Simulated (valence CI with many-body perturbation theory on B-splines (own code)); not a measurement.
Results of a calculation; reference values are marked as such.
**Hyperfine factors and g values of Db LXXV**

Method: valence CI with perturbative core correlation (CI+MBPT): three valence electrons over a frozen Dirac-Fock core [Ar] 3d10, a basis of 11 s, 11 p, 9 d, 7 f, 5 g, 2 h, 1 i functions for each j, with the one-electron correlation potential Σ1, the two-electron term Σ2, the three-electron term Σ3, Breit, model QED; selected CI, second order for the rest (own B-spline code, finite nucleus).

No measured spectrum was set against this ion. As an estimate, large intervals hold to a few tenths of a per cent, small ones and those within an open d or f shell to about a per cent.

A/g_I is the dipole constant over the nuclear g factor μ/I (μ in nuclear magnetons, uniformly magnetised nucleus), B/Q the quadrupole constant per barn. Both hold the static response of the core; the bare values leave it out. Large factors of s and p1/2 electrons are usually good to 5 to 10 %; those of open d and f shells near neutrality can be off by tens of per cent, and small factors of p3/2, d and f electrons come from cancelling terms and can be off by a factor of two or in sign, in half-filled shells by more. B is blank for J = 1/2, where it vanishes, and for nearly pure S terms. Energies count from the lowest level.

Levels are named by their leading jj configuration (3d3/2^4 stands for four electrons in 3d with j = 3/2), which in mixed levels can hold well under half, so a name can repeat and another be missing. Letters in brackets count levels of one name in rising energy.

```csv
Level,E (eV),g,A/g_I (MHz),A/g_I bare,B/Q (MHz/b),B/Q bare
(4s^2 4p1/2) J=1/2,0.0,0.647,5240000,5110000,,
(4s 4p1/2^2) J=1/2,189.5,2.035,1.32e+07,1.29e+07,,
(4s^2 4p3/2) J=3/2,660.5,1.321,241000,232000,553000,541000
(4s 4p1/2 4p3/2) J=3/2 [a],825.8,1.615,2510000,2450000,454000,444000
(4s 4p1/2 4p3/2) J=5/2,840.5,1.326,3820000,3720000,494000,483000
(4s 4p1/2 4p3/2) J=3/2 [b],858.9,1.013,402000,391000,257000,251000
(4s 4p1/2 4p3/2) J=1/2,861.8,1.300,-5710000,-5580000,,
(4s^2 4d3/2) J=3/2,940.5,0.798,89600,91100,107000,106000
(4p1/2^2 4p3/2) J=3/2,1047.3,1.306,296000,285000,520000,509000
(4s^2 4d5/2) J=5/2,1063.1,1.190,68300,68600,100000,98700
(4s 4p1/2 4d3/2) J=3/2 [a],1091.4,0.514,-1010000,-984000,101000,100000
(4s 4p1/2 4d3/2) J=5/2,1105.7,1.010,3740000,3650000,74100,73900
(4s 4p1/2 4d3/2) J=1/2,1127.1,0.422,-5930000,-5780000,,
(4s 4p1/2 4d3/2) J=3/2 [b],1131.7,1.236,3540000,3460000,69100,68100
(4s 4p1/2 4d5/2) J=5/2 [a],1230.2,1.353,1150000,1120000,96200,94400
(4s 4p1/2 4d5/2) J=7/2,1241.9,1.229,2640000,2580000,51400,50700
(4s 4p1/2 4d5/2) J=5/2 [b],1251.4,1.032,17200,20000,99000,97100
(4s 4p1/2 4d5/2) J=3/2,1253.8,1.118,-3530000,-3440000,51200,50400
(4p1/2^2 4d3/2) J=3/2,1307.8,0.781,123000,120000,104000,103000
(4s^2 4f5/2) J=5/2,1344.1,0.847,19900,23000,33700,30400
(4s^2 4f7/2) J=7/2,1384.8,1.134,40400,41400,35700,30200
(4p1/2^2 4d5/2) J=5/2,1444.5,1.186,-3750,1050,83700,82100
(4s 4p3/2^2) J=5/2,1493.1,1.435,2800000,2730000,58500,57200
(4s 4p1/2 4f5/2) J=5/2 [a],1509.4,0.698,-738000,-717000,32600,29400
(4s 4p3/2^2) J=1/2,1521.5,1.959,1.32e+07,1.29e+07,,
(4s 4p1/2 4f5/2) J=7/2,1521.6,0.990,2610000,2550000,-7000,-9350
(4s 4p3/2^2) J=3/2,1522.9,1.010,-2790000,-2720000,-42600,-42200
(4s 4p1/2 4f5/2) J=5/2 [b],1529.8,1.069,1820000,1770000,57800,54700
(4s 4p1/2 4f5/2) J=3/2,1533.3,0.829,-3200000,-3120000,-5480,-6330
(4s 4p1/2 4f7/2) J=7/2 [a],1552.8,1.220,572000,561000,27200,21800
(4s 4p1/2 4f7/2) J=9/2,1565.2,1.177,2060000,2010000,-19200,-23500
(4s 4p1/2 4f7/2) J=7/2 [b],1569.2,1.051,77500,78600,63300,57900
(4s 4p1/2 4f7/2) J=5/2,1571.8,1.065,-2500000,-2440000,4580,927
(4p1/2 4p3/2^2) J=3/2,1700.2,1.447,-702000,-689000,15300,15000
(4p1/2 4p3/2^2) J=5/2,1701.3,1.168,1270000,1230000,9300,9040
(4p1/2 4p3/2^2) J=1/2,1715.7,0.654,5320000,5180000,,
(4p1/2^2 4f5/2) J=5/2,1724.0,0.858,92000,90900,16800,13900
(4s 4p3/2 4d3/2) J=3/2 [a],1766.0,1.269,1330000,1290000,1070,233
(4s 4p3/2 4d3/2) J=1/2 [a],1766.4,2.201,6100000,5940000,,
(4p1/2^2 4f7/2) J=7/2,1766.7,1.133,16400,20200,7890,2900
```

The calculation behind this took 94 s (wall time) on one thread of Arm Neoverse V2. The host was shared, so the time is rough.
